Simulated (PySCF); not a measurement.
Correlation energy of Ge (germanium, neutral)

[Ar] 3d10 4s1 4p3, high-spin 5S determinant (an excited configuration). Calculation: PySCF 2.14, in aug-cc-pVDZ-DK (6s5p3d, 36 functions); the spin-free X2C one-electron Hamiltonian (Gaussian nucleus). Frozen: [Ar] 3d10; 4 electrons correlated.

| level | correlation energy (mhartree) |
| --- | --- |
| CCSD | -20.46 |
| (T) | -0.11 |
| CCSD(T) | -20.57 |
| CCSDT | -20.62 |
| FCI | -20.62 |

Diagnostics: T1 = 0.0034, D1 = 0.0049, largest double amplitude 0.038, weight of the Hartree-Fock determinant in FCI 0.9808 (7315 determinants).

Q: Is a single reference adequate?

A: Yes, within this model without spin-orbit coupling: T1 lies below 0.03 and no double amplitude reaches 0.07.
